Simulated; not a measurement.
Values are calculated unless marked as measured or tabulated.
The plutonium ion Pu+, configuration [Rn] 5f6 7s1. Code: a radial shooting solver on a logarithmic mesh with Libxc functionals. Model: Dirac Kohn-Sham, Slater X-alpha with alpha = 0.941, spin-unpolarised, spherical densities, finite nucleus; open shells fill j = l - 1/2 first; Fermi nuclear charge, rms radius 5.8948 fm.

Spin-orbit splittings of the eigenvalues, e(l+1/2) - e(l-1/2), with zeta = 2 splitting/(2l+1) and mean radii in bohr:

shell  occ.  splitting (eV)  zeta (eV)  <r> j=l-1/2  <r> j=l+1/2
2p        6            4293       2862      0.04400      0.05450
3p        6           997.4      664.9       0.1331       0.1520
3d       10           200.8      80.33       0.1308       0.1363
4p        6           264.2      176.2       0.3053       0.3420
4d       10           48.58      19.43       0.3373       0.3482
4f       14           13.03      3.724       0.3343       0.3396
5p        6           64.80      43.20       0.6581       0.7372
5d       10           9.720      3.888       0.8182       0.8461
5f        6           1.146     0.3274        1.302        1.346
6p        6           10.40      6.935        1.565        1.811

Run time: the run behind this took 0.14 s (wall time) on one thread (processor not recorded).
